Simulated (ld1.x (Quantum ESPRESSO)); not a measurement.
**plutonium (Pu): TM pseudisation with PBEsol, scalar-relativistic reference atom.**

* Element: plutonium (Pu)
* Generator: ld1.x (Quantum ESPRESSO) 7.5
* Type: norm-conserving Troullier–Martins (Kleinman–Bylander form)
* Functional: PBEsol
* Relativity: scalar-relativistic
* Frozen core: [Xe] 4f14 5d10 6s2
* Valence charge: 14
* Reference configuration: 5f6 6p6 6d0 7s0 7p0 (charge +2)
* Partial waves: 6p (bound): rc 2.20 bohr; 6d (bound, empty): rc 4.05 bohr; 5f (bound): rc 1.50 bohr; 7s (bound, empty): rc 3.10 bohr
* Local potential: the s channel
* Core correction: a·sin(br)/r model core inside 1.00 bohr

Results:

| Quantity | Value |
| --- | --- |
| Cutoffs needed | 110 Ry and 140 Ry (the cutoffs (Ry, on a coarse ladder) from which the occupation-weighted sum of valence levels, in a spherical-Bessel basis at the reference potential, stays within 10 and 1 mRy of its value at 400 Ry) |
| Ghost test | no extra level below or beside the all-electron valence levels (p, d, f, s tested) (spherical-Bessel basis up to 400 Ry, 20 bohr box) |
| Largest excitation error | -1820 meV (all-electron minus pseudo) for 5f4 6p6 6d0 7s0 7p0, out of 7 test configurations |

Generation and tests took about 3.7 s on one core of a shared server CPU.
